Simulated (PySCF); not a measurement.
All of these have the formula C5H7F3O. Level of theory: TDDFT CAM-B3LYP/def2-SVPD, vertical, gas phase, core orbitals frozen in the response (PySCF). Geometries: GFN2-xTB; one conformer of each isolated species. Triplets are in the Tamm–Dancoff approximation.

A. `C=C[C@H](OCF)C(F)F`
B. `OC[C@@H]1C[C@@H]1C(F)(F)F`
C. `C(O/C=C/C(F)(F)F)C`

Lowest singlet levels (six at most, fewer where fewer were computed) with oscillator strengths:

1. 7.57 eV (f 0.013); 8.25 eV (f 0.004); 8.50 eV (f 0.028); 8.54 eV (f 0.002); 8.85 eV (f 0.016); 8.98 eV (f 0.015); T1 7.23 eV
2. 7.06 eV (f 0.420); 7.24 eV (f 0.041); 7.48 eV (f 0.000); 8.20 eV (f 0.007); 8.52 eV (f 0.000); 8.57 eV (f 0.018); T1 4.43 eV
3. 7.46 eV (f 0.311); 7.74 eV (f 0.012); 7.97 eV (f 0.122); 8.13 eV (f 0.016); 8.64 eV (f 0.007); 8.67 eV (f 0.038); T1 4.47 eV

Task: Which spectrum belongs to which structure?

Result: 1 = B, 2 = C, 3 = A.
- A: S1 at 7.46 eV, HOMO→LUMO (92%); Löwdin shares by element: HOMO carbon 78% or more (atoms not listed hold the other 22%); LUMO carbon 57% or more, hydrogen 13% or more (atoms not listed hold the other 30%); HOMO -9.44 and LUMO 0.84 eV.
- B: S1 at 7.57 eV, HOMO→LUMO+1 (50%), HOMO→LUMO (26%), HOMO→LUMO+3 (8%); Löwdin shares by element: HOMO oxygen 61%, carbon 22% or more, hydrogen 5% or more; LUMO carbon 25% or more, hydrogen 24% or more (atoms not listed hold the other 51%); HOMO -9.61 and LUMO 1.23 eV.
- C: S1 at 7.06 eV, HOMO→LUMO (96%); Löwdin shares by element: HOMO carbon 55% or more, oxygen 26% (atoms not listed hold the other 19%); LUMO carbon 60% or more, oxygen 14%, hydrogen 6% or more (atoms not listed hold the other 20%); HOMO -8.93 and LUMO 1.02 eV; point group Cs, 2 of its 6 listed states under f = 0.0005.
A and B have S1 within 0.11 eV of each other; their strongest listed levels stand at 7.46 eV (f 0.311) and 8.50 eV (f 0.028).

Cost: 3 timed runs behind this (TDDFT CAM-B3LYP/def2-SVPD; inputs of 16 atoms) took 65 s to 2.2 min of wall time each, on one thread of Arm Neoverse N1 (where recorded). Some hosts were shared with other jobs, which can slow a run.
